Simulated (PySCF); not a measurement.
# Spinor energies of Ds⁸²⁺ (darmstadtium, charge +82)

Start: [Ar] 3d10. Calculated with PySCF 2.14 in an even-tempered Gaussian basis (14 s from 35 bohr⁻², ratio 2.8; 13 p from 45 bohr⁻², ratio 2.8; 8 d from 45 bohr⁻², ratio 2.8; 3 f from 160 bohr⁻², ratio 3): generalised Hartree-Fock with the X2C-1e Hamiltonian and a Gaussian nucleus; one run each with spin-orbit coupling (SO) switched off, then screened by Boettger's factors.

```json
{"spinor shell": "1s1/2", "electrons": "2", "ε, spin-free (eV)": "-189442.3", "ε, screened SO (eV)": "-189188.8", "weight of nominal j (screened SO)": "1.000", "rms radius, screened SO (bohr)": "0.0112"}
{"spinor shell": "2s1/2", "electrons": "2", "ε, spin-free (eV)": "-43303.1", "ε, screened SO (eV)": "-43226.7", "weight of nominal j (screened SO)": "1.000", "rms radius, screened SO (bohr)": "0.0459"}
{"spinor shell": "2p1/2", "electrons": "2", "ε, spin-free (eV)": "-34623.9", "ε, screened SO (eV)": "-42200.8", "weight of nominal j (screened SO)": "1.000", "rms radius, screened SO (bohr)": "0.0375"}
{"spinor shell": "2p3/2", "electrons": "4", "ε, spin-free (eV)": "-34623.9", "ε, screened SO (eV)": "-32396.6", "weight of nominal j (screened SO)": "1.000", "rms radius, screened SO (bohr)": "0.0496"}
{"spinor shell": "3s1/2", "electrons": "2", "ε, spin-free (eV)": "-15810.5", "ε, screened SO (eV)": "-15789.8", "weight of nominal j (screened SO)": "1.000", "rms radius, screened SO (bohr)": "0.117"}
{"spinor shell": "3p1/2", "electrons": "2", "ε, spin-free (eV)": "-13417.9", "ε, screened SO (eV)": "-15328.9", "weight of nominal j (screened SO)": "1.000", "rms radius, screened SO (bohr)": "0.109"}
{"spinor shell": "3p3/2", "electrons": "4", "ε, spin-free (eV)": "-13417.9", "ε, screened SO (eV)": "-12829.6", "weight of nominal j (screened SO)": "1.000", "rms radius, screened SO (bohr)": "0.132"}
{"spinor shell": "3d3/2", "electrons": "4", "ε, spin-free (eV)": "-11915.1", "ε, screened SO (eV)": "-12183.5", "weight of nominal j (screened SO)": "1.000", "rms radius, screened SO (bohr)": "0.112"}
```

**Question.** Where does 3d5/2 lie, and what is the 3d spin-orbit splitting (screened SO)?

**Answer.** At -11735.8 eV, 447.77 eV above 3d3/2.

```tsv
quantity	spin-free	screened SO
E (hartree)	-37543.01242	-37844.93537
M_J	0	0
⟨J²⟩	0.000	0.000
⟨L²⟩	0.000	0.425
⟨S²⟩	0.000	0.425
```

Breit and QED terms are absent; they matter most for the inner s and p1/2 levels.

Densities and radii are taken from the X2C orbitals without a picture-change correction, which distorts them close to the nucleus.

Without spin-orbit coupling the j labels of p, d and f shells carry no meaning; the spin-free column gives the mean over the occupied spinors of each nl shell.

Run times: of two timed runs behind this, the shorter needed 4.4 s of wall time and the longer 5 s, on one thread of Arm Neoverse V2. The hosts were shared with other jobs, which can slow a run. Work shared with other runs, such as the integrals, isn't counted.
